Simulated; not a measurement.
Reactions of C2H8GeOS (`C[O][GeH]([CH3])[SH]`).

Computed with an electronic-structure code on PBE0-D4/def2-TZVP structures; ΔE is electronic, products minus reactants. CBS: MP2 limit from def2 TZ/QZ plus the TZ coupled-cluster correction, frozen cores. This one scheme is used for every species. Functionals use def2-TZVPP. For Br, Ga, Ge, Sc, Se outer-core shells are correlated without core-valence functions, which leaves a few kJ/mol of doubt a bond. Scalar relativity is left out up to krypton. One conformer a species, not always the lowest.

```csv
reaction,CCSD(T)/CBS(def2) (kcal/mol)
`C[O][GeH]([CH3])[SH]` + `[F][Sc]([Cl])[Cl]` → `[CH3][GeH]([F])[SH]` + `C[O][Sc]([Cl])[Cl]`,-0.8
`C[O][GeH]([CH3])[SH]` + `[SiH3]BCl` → `C[O][GeH2][SH]` + `CB([SiH3])Cl`,-2.9
`C[O][GeH]([CH3])[SH]` + `[F][Ga]([SH])[SeH]` → `C[O][GeH]([CH3])[SeH]` + `[F][Ga]([SH])[SH]`,1.2
`C[O][GeH]([CH3])[SH]` + `N[SiH](O)Br` → `CO[SiH](N)Br` + `C[O][GeH2][SH]`,?
`C[O][GeH]([CH3])[SH]` + `CC(C)(C)N` → `[CH3][GeH]([NH2])[SH]` + `COC(C)(C)C`,7.0
```

(1) Fill in the missing values. (An estimate is asked.)

Largest T1 diagnostic: 0.015, for `[F][Sc]([Cl])[Cl]`.

## Answers

(1) The program gave: `C[O][GeH]([CH3])[SH]` + `N[SiH](O)Br` → `CO[SiH](N)Br` + `C[O][GeH2][SH]`: +23.8 kcal/mol.

Wall times of runs on species here: PBE0-D4/def2-TZVP vibrational analysis (9 runs), 31 s to 7.9 min each. They ran on 2 to 4 threads of various AMD EPYC, Arm Neoverse and Intel Xeon processors (where recorded), plus one NVIDIA H100 GPU for one of the runs. Some shared hosts and GPUs; development build.
